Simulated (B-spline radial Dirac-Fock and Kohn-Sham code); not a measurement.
**Magnetic form factor of the 3d shell of Db⁸⁴⁺**

System: the Db⁸⁴⁺ ion, [Ar] 3d3 (predicted ground configuration).

Input file task.json (cfg lists n, l and occupation; rrms is the nuclear radius in fm):

```json
{"items": [{
  "Z": 105,
  "q": 84,
  "cfg": [[1, 0, 2], [2, 0, 2], [2, 1, 6], [3, 0, 2], [3, 1, 6], [3, 2, 3]],
  "A": 268,
  "rrms": 5.9599,
  "do": ["scatter"],
  "s": [0.0, 0.04, 0.05, 0.06, 0.08, 0.1, 0.12, 0.16, 0.2, 0.26, 0.33, 0.43, 0.55, 0.7, 0.9, 1.15, 1.47, 1.89, 2.41, 3.09, 3.96, 5.07, 6.49],
  "pz": [0, 0.1, 0.2, 0.3, 0.4, 0.5, 0.6, 0.8, 1.0, 1.2, 1.4, 1.6, 1.8, 2.0, 2.5, 3.0, 4.0, 5.0, 7.0, 10.0, 15.0, 20.0, 30.0, 40.0, 60.0, 100.0],
  "hv_scatter": [1000, 2000, 5000, 10000, 17479.3, 50000, 100000, 1000000]
}]}
```

Command: `python xray_run.py task.json out`

Model: configuration-average Dirac-Fock orbitals. Program: an atomic code on a B-spline grid. ⟨j_K⟩ is the integral of the 3d radial density with the spherical Bessel function j_K(4πsr), s = sin θ/λ.

```
s (Å⁻¹)    ⟨j0⟩    ⟨j2⟩    ⟨j4⟩
      0  1.0000  0.0000  0.0000
   0.04  0.9998  0.0001  0.0000
   0.05  0.9997  0.0001  0.0000
   0.06  0.9996  0.0001  0.0000
   0.08  0.9993  0.0003  0.0000
    0.1  0.9990  0.0004  0.0000
   0.12  0.9985  0.0006  0.0000
   0.16  0.9974  0.0010  0.0000
    0.2  0.9959  0.0016  0.0000
   0.26  0.9932  0.0027  0.0000
   0.33  0.9890  0.0044  0.0000
   0.43  0.9814  0.0074  0.0000
   0.55  0.9697  0.0120  0.0001
    0.7  0.9514  0.0192  0.0002
    0.9  0.9209  0.0311  0.0004
   1.15  0.8742  0.0489  0.0011
   1.47  0.8027  0.0753  0.0026
```

Radial moments of the shell: ⟨r²⟩ = 0.01380, ⟨r⁴⟩ = 0.0003179, ⟨r⁶⟩ = 1.100e-05 in powers of bohr.

Values without a named source are computed, but for edge energies of neutral atoms, which are taken from tables.
